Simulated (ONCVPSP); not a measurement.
# Zn: ONCV pseudisation with LDA (Perdew-Wang 92), scalar-relativistic reference atom.

The input file (ONCVPSP 4.0.1):

```
# ATOM AND REFERENCE CONFIGURATION
# atsym  z   nc   nv     iexc    psfile
  Zn 30.00    5    3  -001012      upf
#
#   n    l    f
    1    0    2.00
    2    0    2.00
    2    1    6.00
    3    0    2.00
    3    1    6.00
    3    2   10.00
    4    0    1.00
    4    1    1.00
#
# PSEUDOPOTENTIAL AND OPTIMIZATION
# lmax
    2
#
#   l,   rc,      ep,       ncon, nbas, qcut
    0    1.70    0.00    4    7    4.10
    1    2.55    0.00    4    7    3.10
    2    1.45    0.00    5   10    8.70
#
# LOCAL POTENTIAL
# lloc, lpopt,  rc(5),   dvloc0
    4    5    1.15    0.00
#
# VANDERBILT-KLEINMAN-BYLANDER PROJECTORs
# l, nproj, debl
    0    2    1.40
    1    1    0.30
    2    2    2.90
#
# MODEL CORE CHARGE
# icmod, fcfact, rcfact
    3    5.50    1.50
#
# LOG DERIVATIVE ANALYSIS
# epsh1, epsh2, depsh
   -2.00    5.00    0.02
#
# OUTPUT GRID
# rlmax, drl
    6.00    0.01
#
# TEST CONFIGURATIONS
# ncnf
    4
# nvcnf
#   n    l    f
    3
    3    2   10.00
    4    0    2.00
    4    1    0.00
#
    3
    3    2   10.00
    4    0    1.00
    4    1    0.00
#
    3
    3    2   10.00
    4    0    0.00
    4    1    0.00
#
    3
    3    2    8.00
    4    0    0.00
    4    1    0.00
#
```

Command:

```bash
oncvpsp.x < Zn.dat > Zn.out
```

Output (shortened: citation, most of the input echo, consistency checks and plot data are left out):

```
ONCVPSP  (Optimized Norm-Conservinng Vanderbilt PSeudopotential)
scalar-relativistic version 4.0.1

#   n    l    f        energy (Ha)
    1    0    2.00    -3.4946503E+02
    2    0    2.00    -4.2566044E+01
    2    1    6.00    -3.6953934E+01
    3    0    2.00    -4.8084425E+00
    3    1    6.00    -3.1415210E+00
    3    2   10.00    -4.6297488E-01
    4    0    1.00    -2.8080156E-01
    4    1    1.00    -8.2826482E-02

Reference configufation results
  iterations    36
  all-electron total energy (Ha)   -1.79312973D+03

Begin loop to  construct optimized pseudo wave functions
and semi-local pseudopoentials for all angular momenta

   Wellstate for l =  0  n =  5
     eigenvalue =   1.1192
     asymptotic potential =   1.6192
     half-point radius =  3.2727

Calculating optimized projector #   1

 for l=   0

    Fraction of norm inside rc  0.195595
    Optimizing pswf for qcut=   4.11 a_B^-1,  ecut=   8.45 Ha
    Residual kinetic energy error=  1.13D-04 Ha

    Energy error per electron        Cutoff
         Ha          eV             Ha
         0.01000     0.27211        4.23
         0.00100     0.02721        6.44
         0.00010     0.00272        9.49
         0.00001     0.00027       39.25

Calculating optimized projector #   2

 for l=   0

    Fraction of norm inside rc  0.185142
    Optimizing pswf for qcut=   4.11 a_B^-1,  ecut=   8.45 Ha
    Residual kinetic energy error=  4.74D-03 Ha

    Energy error per electron        Cutoff
         Ha          eV             Ha
         0.01000     0.27211        5.91
         0.00100     0.02721       42.37
         0.00010     0.00272       58.14
         0.00001     0.00027       67.30

Calculating optimized projector #   1

 for l=   1

    Fraction of norm inside rc  0.246269
    Optimizing pswf for qcut=   3.10 a_B^-1,  ecut=   4.80 Ha
    Residual kinetic energy error=  1.40D-04 Ha

    Energy error per electron        Cutoff
         Ha          eV             Ha
         0.01000     0.27211        1.07
         0.00100     0.02721        1.82
         0.00010     0.00272        5.54
         0.00001     0.00027       19.49

   Wellstate for l =  2  n =  5
     eigenvalue =   2.4370
     asymptotic potential =   2.9370
     half-point radius =  3.1103

Calculating optimized projector #   1

 for l=   2

    Fraction of norm inside rc  0.868253
    Optimizing pswf for qcut=   8.69 a_B^-1,  ecut=  37.74 Ha
    Residual kinetic energy error=  4.93D-03 Ha

    Energy error per electron        Cutoff
         Ha          eV             Ha
         0.01000     0.27211       35.31
         0.00100     0.02721      112.57
         0.00010     0.00272      177.84
         0.00001     0.00027      195.20

Calculating optimized projector #   2

 for l=   2

    Fraction of norm inside rc  0.117452
    Optimizing pswf for qcut=   8.69 a_B^-1,  ecut=  37.74 Ha
    Residual kinetic energy error=  9.17D-03 Ha

    Energy error per electron        Cutoff
         Ha          eV             Ha
         0.01000     0.27211       37.61
         0.00100     0.02721       97.71
         0.00010     0.00272      209.09
         0.00001     0.00027      230.65

Construct Vanderbilt / Kleinmman-Bylander projectors

B matrix Hermiticity error, ll=   0
   1   2    7.2273E-05

  Orthonormal projector coefficients  9.7812E+00  1.9803E+00

B matrix Hermiticity error, ll=   2
   1   2   -3.1691E-04

  Orthonormal projector coefficients -1.0369E+01 -4.6273E+00

Model core correction analysis
  based on d2Exc/dn_idn_j

d2excae - all-electron derivatives

   -2.713695D-02   -6.998704D-03   -2.927545D-03
   -6.997268D-03   -3.207987D-02   -2.413788D-02
   -2.927008D-03   -2.413196D-02   -2.941095D-02

d2excps - pseudofunction derivatives with no core correction

   -4.263257D-02   -7.884041D-03   -3.191924D-03
   -7.882562D-03   -3.300574D-02   -2.443086D-02
   -3.191413D-03   -2.442512D-02   -2.949243D-02

rms 2nd derivative error    5.194628E-03

rmatch, rhocmatch    0.6611   29.4079

Teter function model core charge with specified parameters

d2excps - pseudofunction derivatives with core correction

   -2.787712D-02   -7.430378D-03   -3.042166D-03
   -7.428855D-03   -3.293326D-02   -2.440840D-02
   -3.041638D-03   -2.440265D-02   -2.948525D-02

rms 2nd derivative error    4.505547E-04

Pseudoatom total energy  -58.819974

Diagnostic tests using Vanderbilt-Kleinman-Bylander pseudopotentials
  1 or more projectors used as specified by nproj input data

   l    rcore       rmatch      e in        delta e   norm test  slope test

   0   1.7012008   1.7528529  -0.2808016  -0.0000004   1.0000138   1.0000074
   0   1.7012008   1.7528529   1.1191984   0.0000091   1.0000076   1.0000076

   1   2.5551610   2.6327412  -0.0828265   0.0000001   1.0000010   0.9999946

   2   1.4561566   1.5003687  -0.4629749  -0.0000028   1.0001436   1.0001560
   2   1.4561566   1.5003687   2.4370251   0.0000617   1.0001661   1.0001661

 Testing for bound ghosts
   n   l    E NL Schr. Eq   E Basis Diag.   E Cutoff

   1   0       -0.280802       -0.260329     64.20

   2   1       -0.082826       -0.072564     23.38

   3   2       -0.462978       -0.462112    261.64

 Testing for highly-localized positive-energy ghosts
       l    <radius>/rc     E Basis Diag.   E Cutoff

       0        0.255303        0.734406     64.20  WARNING - GHOST(+)

Test configuration 0

   n   l     f        eae           eps        diff
   1   0  2.0000 -349.46503268
   2   0  2.0000  -42.56604363
   2   1  6.0000  -36.95393372
   3   0  2.0000   -4.80844248
   3   1  6.0000   -3.14152099
   3   2 10.0000   -0.46297488   -0.46297766   -2.77D-06
   4   0  1.0000   -0.28080156   -0.28080197   -4.12D-07
   4   1  1.0000   -0.08282648   -0.08282643    5.55D-08

    Total energies and differences
      AE_ref= -1.79312973D+03  AE_tst= -1.79312973D+03  dif=  0.00D+00
      PS_ref= -5.88199741D+01  PS_tst= -5.88199741D+01  dif=  5.61D-13
      PSP excitation error= -5.61D-13

Test configuration 1

   n   l     f        eae           eps        diff
   1   0  2.0000 -349.38344836
   2   0  2.0000  -42.48855167
   2   1  6.0000  -36.87619621
   3   0  2.0000   -4.72695777
   3   1  6.0000   -3.05987436
   3   2 10.0000   -0.38309772   -0.38357954   -4.82D-04
   4   0  2.0000   -0.22856357   -0.22865751   -9.39D-05

    Total energies and differences
      AE_ref= -1.79312973D+03  AE_tst= -1.79332020D+03  dif= -1.90D-01
      PS_ref= -5.88199741D+01  PS_tst= -5.90105374D+01  dif= -1.91D-01
      PSP excitation error=  9.47D-05

Test configuration 2

   n   l     f        eae           eps        diff
   1   0  2.0000 -349.74329990
   2   0  2.0000  -42.84098997
   2   1  6.0000  -37.22927650
   3   0  2.0000   -5.08534615
   3   1  6.0000   -3.41867902
   3   2 10.0000   -0.73944773   -0.73907929    3.68D-04
   4   0  1.0000   -0.52704220   -0.52710651   -6.43D-05

    Total energies and differences
      AE_ref= -1.79312973D+03  AE_tst= -1.79294594D+03  dif=  1.84D-01
      PS_ref= -5.88199741D+01  PS_tst= -5.86361415D+01  dif=  1.84D-01
      PSP excitation error= -4.10D-05

Test configuration 3

   n   l     f        eae           eps        diff
   1   0  2.0000 -350.15965261
   2   0  2.0000  -43.24567287
   2   1  6.0000  -37.63496647
   3   0  2.0000   -5.49784886
   3   1  6.0000   -3.83154102
   3   2 10.0000   -1.14754769   -1.14533050    2.22D-03

    Total energies and differences
      AE_ref= -1.79312973D+03  AE_tst= -1.79225640D+03  dif=  8.73D-01
      PS_ref= -5.88199741D+01  PS_tst= -5.79466803D+01  dif=  8.73D-01
      PSP excitation error=  3.18D-05

Test configuration 4

psatom: WARNING lschvkbb convergence error n,l,iter=   2   1   3
ea(ii),et,emin,emax -8.282643E-02 -9.110907E-02 -9.110907E-02 -9.110907E-02
run_config: WARNING for fully non-local PS atom, stg. 1
 WARNING no output for configuration 5
```

The run took about 6.4 s on one core of a shared server CPU.
